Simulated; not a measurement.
Values are calculated unless marked as measured or tabulated.
Problem. Np64+, configuration [Ar] 3d10 4s1. Level of theory: scalar-relativistic Kohn-Sham, SCAN, spin-polarised, spherical densities, finite nucleus; open shells are filled with parallel spins first (spin-orbit coupling, left out, can overturn this in heavy ions); meta-GGA in the generalised Kohn-Sham scheme; Fermi nuclear charge, rms radius 5.7436 fm (a radial shooting solver on a logarithmic mesh with Libxc functionals). Some entries of the table are withheld. Estimate them.

orbital,occ.,eigenvalue (eV),<r^2> (bohr^2),r(max) (bohr)
1s up,1,-123249.8,0.0002539,0.007969
1s down,1,-123247.1,0.0002539,0.007969
2s up,1,-26421.42,0.003768,0.04742
2s down,1,-26419.99,0.003768,0.04743
2p up,3,-22572.71,0.003381,0.04063
2p down,3,-22571.01,0.003381,0.04063
3s up,1,-9488.515,0.02328,0.1331
3s down,1,-9486.769,0.02327,0.1331
3p up,3,-8402.811,0.02469,(1)
3p down,3,-8400.643,0.02466,(2)
3d up,5,-7518.012,0.02025,0.1104
3d down,5,-7515.377,0.02022,0.1104
4s up,1,-4732.424,0.08820,0.2784

Solution. 
(1) 3p up r(max) (bohr): 0.1355
(2) 3p down r(max) (bohr): 0.1355

Timing: the calculation behind this needed 0.32 s on one thread (processor not recorded).
